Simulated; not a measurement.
Cost and result for the atomization energy of CH$_{8}$B$_{2}$OSi (13 atoms, 12 bonds).

Cartesian coordinates in Å:
```
B -0.230 0.459 -1.579
B -0.243 -1.099 -1.496
O -0.353 -2.372 -1.266
Si -0.554 0.518 0.462
C 1.047 0.534 1.442
H -1.244 0.865 -2.091
H 0.804 1.042 -1.764
H -0.649 -2.642 -0.388
H -1.365 -0.649 0.970
H -1.366 1.723 0.794
H 0.859 0.587 2.517
H 1.652 1.397 1.155
H 1.641 -0.363 1.245
```

The species carries charge 0 and has multiplicity 1. The bonds changed during the relaxation, so this is another structure than the one it started from. The geometry is a stationary point of PBE0-D4/def2-TZVP. It is one conformer, not always the lowest. Program: an electronic-structure code. All runs use 4 threads of an Intel Xeon Platinum 8259CL on a shared host. Times are those of one run each, without the atoms' runs, and a repeat can differ threefold. Electronic energies, without spin–orbit coupling; frozen cores. CCSD(T)/CBS adds CCSD(T) − MP2 in def2-TZVPP to the MP2 limit, and its time is that of the two runs behind it. T1 = 0.014. B3LYP takes the VWN-RPA correlation (the form of Gaussian; ORCA's B3LYP/G).

CCSD(T)/CBS is a level of theory with its own doubt, some kJ/mol a heavy atom from the limit and from the frozen cores, so smaller differences don't rank the functionals.

```tsv
level	functions	wall time	atomization (kcal/mol)	difference from CCSD(T)/CBS	per bond
PBE-D4/def2-TZVPP (with forces)	278	3.1 s	1134.8	22.3	1.9
PBE0-D4/def2-TZVPP	278	3.5 s	1120.4	7.9	0.7
r2SCAN-D4/def2-TZVPP (with forces)	278	4.8 s	1127.6	15.1	1.3
B3LYP-D4/def2-TZVPP (with forces)	278	6 s	1119.4	6.9	0.6
B2PLYP/def2-TZVPP	278	7 s	1105.5	-7.0	-0.6
ωB97X-V/def2-TZVPP	278	9 s	1118.7	6.2	0.5
ωB97M-V/def2-TZVPP (with forces)	278	12 s	1122.1	9.6	0.8
MP2/def2-QZVPP	538	27 s	1115.7	3.2	0.3
CCSD(T)/def2-TZVPP	278	120 s	1087.5	-25.0	-2.1
CCSD(T)/CBS(def2)	–	2.4 min	1112.5	0.0	0.0
```

The D4 term adds +10.1 kcal/mol with B3LYP and +5.3 kcal/mol with PBE0; it sums over pairs of atoms, weighted by their polarisabilities, and B3LYP, whose exchange is more repulsive, gets the larger term. In def2-TZVPP, CCSD(T) changes the Hartree–Fock value by +244.5 kcal/mol (the triples alone add +14.5 kcal/mol) and MP2 changes it by +257.9 kcal/mol; breaking electron pairs costs correlation energy, which Hartree–Fock lacks. From PBE to PBE0 (25 % exact exchange), in def2-TZVPP and without D4, the atomization energy moves by −13.5 kcal/mol: exact exchange takes away binding that semilocal exchange gives to molecules.
